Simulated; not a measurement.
Ionisation ladder of dubnium, from Db to Db13+. Each ion is in the ground configuration listed by NIST, and IE = E(next ion) - E(this ion). Method: scalar-relativistic Kohn-Sham, PBE, spin-polarised, spherical densities, finite nucleus; open shells are filled with parallel spins first (spin-orbit coupling, left out, can overturn this in heavy ions); Fermi nuclear charge, rms radius 5.96 fm (estimated from 0.836 A^(1/3) + 0.57 fm); computed with a radial shooting solver on a logarithmic mesh with Libxc functionals.

Db: configuration [Rn] 5f14 6d3 7s2; E (hartree) -39448.2666; IE, Delta-SCF (eV) 7.173; -e(HOMO) (eV) 3.458; HOMO 6d up; <r> HOMO (bohr) 2.52; IE, NIST (eV) 6.8; kind theory; error (eV) +0.373
Db+: configuration [Rn] 5f14 6d2 7s2; E (hartree) -39448.0030; IE, Delta-SCF (eV) 16.067; -e(HOMO) (eV) 11.150; HOMO 6d up; <r> HOMO (bohr) 2.27; IE, NIST (eV) 14; kind theory; error (eV) +2.067
Db2+: configuration [Rn] 5f14 6d2 7s1; E (hartree) -39447.4126; IE, Delta-SCF (eV) 25.218; -e(HOMO) (eV) 19.456; HOMO 6d up; <r> HOMO (bohr) 2.16; IE, NIST (eV) 23; kind theory; error (eV) +2.118
Db3+: configuration [Rn] 5f14 6d2; E (hartree) -39446.4858; IE, Delta-SCF (eV) 33.178; -e(HOMO) (eV) 28.006; HOMO 6d up; <r> HOMO (bohr) 2.06; IE, NIST (eV) 33; kind theory; error (eV) +0.178
Db4+: configuration [Rn] 5f14 6d1; E (hartree) -39445.2665; IE, Delta-SCF (eV) 44.007; -e(HOMO) (eV) 38.502; HOMO 6d up; <r> HOMO (bohr) 1.95; IE, NIST (eV) 43; kind theory; error (eV) +1.007
Db5+: configuration [Rn] 5f14; E (hartree) -39443.6493; IE, Delta-SCF (eV) 86.882; -e(HOMO) (eV) 76.815; HOMO 5f; <r> HOMO (bohr) 0.887; IE, NIST (eV) 86; kind theory; error (eV) +0.882
Db6+: configuration [Rn] 5f13; E (hartree) -39440.4564; IE, Delta-SCF (eV) 107.59; -e(HOMO) (eV) 97.029; HOMO 5f down; <r> HOMO (bohr) 0.867; IE, NIST (eV) 99; kind theory; error (eV) +8.7
Db7+: configuration [Rn] 5f12; E (hartree) -39436.5026; IE, Delta-SCF (eV) 129.24; -e(HOMO) (eV) 118.23; HOMO 5f down; <r> HOMO (bohr) 0.849; IE, NIST (eV) 126; kind theory; error (eV) +3.2
Db8+: configuration [Rn] 5f11; E (hartree) -39431.7533; IE, Delta-SCF (eV) 151.74; -e(HOMO) (eV) 140.32; HOMO 5f down; <r> HOMO (bohr) 0.833; IE, NIST (eV) 145; kind theory; error (eV) +6.6
Db9+: configuration [Rn] 5f10; E (hartree) -39426.1769; IE, Delta-SCF (eV) 175.04; -e(HOMO) (eV) 161.24; HOMO 6p down; <r> HOMO (bohr) 1.25; IE, NIST (eV) 172; kind theory; error (eV) +3.0
Db10+: configuration [Rn] 5f9; E (hartree) -39419.7442; IE, Delta-SCF (eV) 199.09; -e(HOMO) (eV) 180.85; HOMO 6p down; <r> HOMO (bohr) 1.23; IE, NIST (eV) 196; kind theory; error (eV) +3.1
Db11+: configuration [Rn] 5f8; E (hartree) -39412.4279; IE, Delta-SCF (eV) 223.82; -e(HOMO) (eV) 201.00; HOMO 6p down; <r> HOMO (bohr) 1.20; IE, NIST (eV) 221; kind theory; error (eV) +2.9
Db12+: configuration [Rn] 5f7; E (hartree) -39404.2025; IE, Delta-SCF (eV) 255.76; -e(HOMO) (eV) 221.67; HOMO 6p down; <r> HOMO (bohr) 1.18; IE, NIST (eV) 254; kind theory; error (eV) +1.8
Db13+: configuration [Rn] 5f6; E (hartree) -39394.8036; IE, Delta-SCF (eV) 282.29; -e(HOMO) (eV) 243.39; HOMO 6p down; <r> HOMO (bohr) 1.16; IE, NIST (eV) 274; kind theory; error (eV) +8.3

Reference values: NIST Atomic Spectra Database (exp. = measured, semi-emp. = semi-empirical, theory = theoretical value adopted there). Errors are taken from the NIST values before rounding. The ionisation energy per charge of the ion left behind rises most, in proportion, at Db5+ ([Rn] 5f14), from 8.801 to 14.480 eV. Open shells are spherical and high-spin; term and fine-structure splittings are not resolved. Spin-orbit splitting is averaged out at the scalar-relativistic level.

Run times: 15 timed runs behind this took 0.3 to 0.38 s of wall time each (median 0.33 s), on one thread (processor not recorded).
